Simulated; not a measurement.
Coupled-cluster diagnostics for (ClGaNMe)3 ring (C3H9Cl3Ga3N3).

Geometry of the singlet (PBE-D4/def2-SVP):

```xyz
21

Ga    0.497    0.339   -1.727
Cl    1.161    0.635   -3.765
N    -0.976   -0.719   -1.405
C    -1.752   -1.285   -2.516
Ga   -1.449   -1.062    0.343
Cl   -3.071   -2.437    0.749
N    -0.513   -0.332    1.752
C    -0.921   -0.593    3.139
Ga    0.953    0.720    1.383
Cl    2.156    1.469    3.020
N     1.464    1.085   -0.348
C     2.621    1.948   -0.624
H    -2.606   -0.634   -2.807
H    -1.121   -1.419   -3.419
H    -2.174   -2.277   -2.251
H    -1.363   -1.606    3.247
H    -0.056   -0.527    3.831
H    -1.683    0.136    3.496
H     3.125    1.656   -1.569
H     3.373    1.885    0.191
H     2.335    3.018   -0.722
```

Correlated methods freeze 48 core orbitals; core or outer-core shells of Ga are correlated, in sets that lack core-valence functions.

Problem. Estimate the CCSD(T) correlation energy, the shares of MP2 and (T), T1 and the reference's ⟨S²⟩ for: charge 0, singlet, own geometry in def2-SVP; and the rough time on 2 threads of AMD EPYC 7R13 on a shared host and a share (18 GiB) of an NVIDIA H100 80GB HBM3.

Solution. 
```
                          state     basis  correlation (eV)  MP2 share (%)  (T) share (%)     T1  ⟨S²⟩ (pure)  wall time
charge 0, singlet, own geometry  def2-SVP           -56.296           94.3            3.3  0.014  0.00 (0.00)       21 s
```
Customary marks for T1 are 0.02 (closed shells), 0.045 (open shells) and about 0.05 (3d metals). T1 stays under 0.02 throughout.
